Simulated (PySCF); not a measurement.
These are PySCF 2.14.0 with TPSSh-D3(BJ)/def2-TZVP // PBE-D3(BJ)/def2-SVP values and carry that method's errors. Gas-phase values, no solvent. One relaxed conformer stands for a flexible species; it need not be the lowest. 

Reference species: [Hf(F)3(Cl)] (neutral, multiplicity 1).

- charge on the central atom (Mulliken): 1.60 e
- coordination number: 4
- mean distance from the central atom to its bonded neighbours: 2.022 Å

Changed species: [Hf(F)3(N(CH3)2)] (Y = N(CH3)2; the reference has Y = Cl).

Question: Predict the effect on the charge on the central atom (Mulliken), coordination number and mean distance from the central atom to its bonded neighbours.

Answer: the charge on the central atom (Mulliken) falls by 0.08 e, to 1.52 e; the coordination number rises by 2, to 6; the mean distance from the central atom to its bonded neighbours rises by 0.304 Å, to 2.326 Å.
